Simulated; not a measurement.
ketene (C2H2O), singlet, at a GFN2-xTB geometry.

Here is a job for the program.
Input:
```yaml
crystal:
  periodic: [false, false, false]
  atoms:
    - {symbol: C, position_ang: [-0.01148162, 0.02136311, -1.19190098]}
    - {symbol: C, position_ang: [0.00092956, -0.00172957, 0.09649676]}
    - {symbol: H, position_ang: [0.00249612, 0.94826436, -1.73006124]}
    - {symbol: H, position_ang: [-0.03614064, -0.88566416, -1.76255958]}
    - {symbol: O, position_ang: [0.01211961, -0.02255018, 1.25813077]}
basis:
  gaussian:
    orbitals: 6-31G*
hamiltonian:
  xc: blyp
```

Q: What total energy does BLYP/6-31G* in the program give?

A: -152.5572 Eh

Q: Give the number of basis functions at the level BLYP/6-31G*, with Cartesian d functions.

A: 49
